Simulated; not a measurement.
Gas-phase electronic energies from the program, PBE0-D4/def2-TZVP geometries. CCSD(T)/CBS is the MP2 limit (def2-TZVPP, def2-QZVPP) plus CCSD(T) − MP2 in def2-TZVPP, frozen cores. This one scheme is used for every species. Functionals use def2-TZVPP. B3LYP here is the variant with VWN-RPA as its local correlation; programs differ in this. For As outer-core shells are correlated without core-valence functions, which leaves a few kJ/mol of doubt a bond. Scalar relativity is left out up to krypton. One conformer a species, not always the lowest.

Consider the ligand exchange at the Si–C bond: `NC#C[SiH3]` + `O[AsH2]` → `[SiH3]O[AsH2]` + `C#CN`.

(1) Is it downhill or uphill in electronic energy at CCSD(T)/CBS, and by how much? (Estimate.)

(2) What do these levels give: revPBE-D4, r2SCAN-D4, B3LYP-D4, CAM-B3LYP-D4, ωB97M-V, B2PLYP, PBE-QIDH, RPA@PBE/def2-TZVPP, HF/def2-SVP, HF/def2-QZVPP, MP2/def2-QZVPP, HF/CBS(def2)? (Estimate.)

(3) What do rigid-rotor, harmonic-oscillator terms from PBE0-D4/def2-TZVP frequencies (298.15 K, 1 bar) make of the CCSD(T)/CBS value? (Estimate.)

Largest T1 diagnostic among the species: 0.013.

Answers

(1) The program gave: Downhill: ΔE = -0.50 eV.

(2) The calculation gave: revPBE-D4 -0.33, r2SCAN-D4 -0.41, B3LYP-D4 -0.49, CAM-B3LYP-D4 -0.53, ωB97M-V -0.49, B2PLYP -0.49, PBE-QIDH -0.45, RPA@PBE/def2-TZVPP -0.49, HF/def2-SVP -0.54, HF/def2-QZVPP -0.63, MP2/def2-QZVPP -0.50, HF/CBS(def2) -0.64 eV.

(3) The calculation gave: ΔZPE = -0.02 eV, ΔH = -0.52 eV, ΔS = -6 J/(mol·K), ΔG = -0.50 eV. Modes under 50 cm⁻¹ make the entropy rough.

From r2SCAN to r2SCAN0 (25 % exact exchange), in def2-TZVPP and without D4, ΔE moves by −0.04 eV. At CCSD(T), def2-SVP lies +0.04 eV from the extrapolated value and def2-TZVPP +0.00 eV.

Wall times of runs on species here (5 to 9 atoms): revPBE-D4/def2-TZVPP single point (4 runs), 0.5 to 2.6 s each; PBE0-D4/def2-TZVPP single point (4 runs), 0.6 to 3.5 s each; B3LYP-D4/def2-TZVPP single point (4 runs), 0.75 to 6 s each; wB97M-V/def2-TZVPP single point (4 runs), 1.9 to 15 s each; MP2/def2-QZVPP single point (3 runs), 6.5 to 23 s each; CCSD(T)/def2-QZVPP single point, 2.9 min. They ran on 2 threads of Arm Neoverse V1 (where recorded). Some hosts were shared with other jobs. The program was a development build.
